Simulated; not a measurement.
Correlation energies from several functionals, in hartree. Species: Tc [Kr] 4d5 5s2; O+ [He] 2s2 2p3; P3+ [Ne] 3s2; Th4+ [Rn]. All-electron calculation, non-relativistic Kohn-Sham, PBE, spin-polarised, spherical densities, point nucleus. Program: a radial shooting solver on a logarithmic mesh with Libxc functionals. Every spin shell is full or empty, so the densities are truly spherical. Functionals are evaluated on that one density, not self-consistently.

| functional | Tc | O+ | P3+ | Th4+ |
|---|---|---|---|---|
| PW92 | -3.9374 | -0.45912 | -1.0004 | -9.2452 |
| PZ | -3.9298 | -0.45207 | -0.99837 | -9.2568 |
| Wigner | -2.1822 | -0.27352 | -0.62903 | -4.6801 |
| Chachiyo | -3.8782 | -0.44412 | -0.98321 | -9.1502 |
| PBE | -2.1461 | -0.18793 | -0.44134 | -5.4547 |
| LYP | -2.0792 | -0.20730 | -0.51025 | -4.7584 |
| PW91 | -2.3253 | -0.20900 | -0.49138 | -5.8543 |
| OP (B88) | -2.0034 | -0.20869 | -0.49165 | -4.6813 |
| TPSS | -2.1482 | -0.19315 | -0.44609 | -5.4523 |
| SCAN | -2.1605 | -0.18931 | -0.44725 | -5.4774 |
| r2SCAN | -2.1775 | -0.19053 | -0.45128 | -5.4988 |
| B95 | -2.5959 | -0.20779 | -0.53688 | -6.8370 |
| Tao-Mo | -2.0637 | -0.16149 | -0.40190 | -5.3392 |

Timing: 4 timed runs behind this took 0.16 to 0.44 s of wall time each, on one thread of Arm Neoverse N1. The hosts were shared, so the times are rough.
